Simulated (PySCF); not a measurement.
## Calculated NMR data

Computed data (PySCF): GFN2-xTB structure, PBE0/pcSseg-1 with gauge-including orbitals. Single conformer, equivalent nuclei averaged, non-relativistic Hamiltonian, isolated molecule.

Shifts are taken against calculated references (same method and geometry level): ¹H and ¹³C against TMS. Splittings of carbon signals by F and P are missing where no couplings were computed. Where no couplings were computed, multiplicities follow the n + 1 count of equivalent neighbours, and m marks all less simple cases (inequivalent or close neighbours, rings, F or P nearby). Shifts are as computed. Against solution values, carbons near 30 ppm lie about +3 ppm off and those near 130 ppm about +5 ppm (rms about the fit 2.1 ppm; single classes can miss by 10 ppm). Of 1328 compounds with measured shifts, 309 miss one by over three times the rms of a fit or turn the order of signals round; such compounds aren't used in these exercises. Signals without a measured value on file couldn't be tested in this way; 1H shifts scatter by 0.2 ppm about their fit, and single ones miss by 0.5 ppm.

Compound 1 (C6H3F3O). ¹H NMR (400 MHz, computed): δ 9.70 (s, 1H), 7.48 (br s, 1H), 6.78 (br s, 1H). ¹³C{¹H} NMR (computed): δ 190.7 (CH), 150.2 (CH2), 130.8 (C), 124.3 (C), 92.4 (C), 88.2 (C). Structure: `C=C(C#CC(F)(F)F)C=O`.

Compound 2 (C7H5FN2). ¹H NMR (400 MHz, computed): δ 8.86 (s, 1H), 7.75 (m, 1H), 2.90 (s, 3H). ¹³C{¹H} NMR (computed): δ 166.9, 157.9, 155.0, 132.7, 121.7, 113.1, 23.2. Structure: SMILES Cc1ncc(C#N)cc1F.

Compound 3 (C5H3F3). ¹H NMR (400 MHz, computed): δ 8.54 (d, 1H), 8.15 (d, 1H), 4.73 (m, 1H). ¹³C{¹H} NMR (computed): δ 145.3, 139.8, 135.7, 125.4, 77.5. Structure: `C1(=CC(F)(F)F)C=C1`.

Compound 4 (C4H4F2O2). ¹H NMR (400 MHz, computed): δ 6.65 (m, 1H), 1.87 (m, 3H). ¹³C{¹H} NMR (computed): δ 234.7 (C), 132.2 (C), 79.1 (CH), 25.2 (CH3). Structure: SMILES C(C)(F)(F)OC=C=O.

Compound 5 (C8H6N2). ¹H NMR (400 MHz, computed): δ 6.18 (d, 1H), 5.78 (m, 1H), 3.16 (m, 1H), 2.76 (m, 1H), 1.92 (m, 1H), 0.75 (m, 1H). ¹³C{¹H} NMR (computed): δ 140.3 (CH), 140.3 (CH), 123.0 (C), 121.5 (C), 44.7 (CH2), 35.6 (CH2), 33.7 (C), 24.9 (C). Structure: `InChI=1S/C8H6N2/c9-5-7-2-1-3-8(7,4-7)6-10/h1-2H,3-4H2/t7-,8+/m1/s1`.

Run times: 5 timed runs behind this (PBE0/pcSseg-1 NMR shielding; inputs of 11 to 16 atoms) took 21 to 45 s of wall time each (median 32 s), on one thread of various AMD EPYC, Arm Neoverse and Intel Xeon processors (where recorded). Some hosts were shared with other jobs, which can slow a run.
